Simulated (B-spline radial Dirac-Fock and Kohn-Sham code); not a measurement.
# What relativity does to the binding energies of Cf⁸⁵⁺

System: Cf⁸⁵⁺ in the configuration [Ne] 3s2 3p1.

Both columns are ΔSCF binding energies of the configuration average from a radial finite-basis atomic code: non-relativistic Hartree-Fock with a point nucleus, and Dirac-Fock with a finite nucleus and the Coulomb interaction alone, averaged over the two j levels with weights 2j+1.

```
shell  Hartree-Fock (eV)  Dirac-Fock (eV)  shift (eV)  shift (%)
   1s           123611.2         144740.2   +21128.99     +17.09
   2s            28317.5          34554.8    +6237.36     +22.03
   2p            27770.9          30145.2    +2374.33      +8.55
   3s            11967.0          13942.7    +1975.77     +16.51
   3p            11799.7          12706.0     +906.24      +7.68
```

Relativity binds 1s, 2s, 2p, 3s, 3p more strongly, among those listed most of all 2s in relative terms.

Values without a named source are computed, but for edge energies of neutral atoms, which are taken from tables.
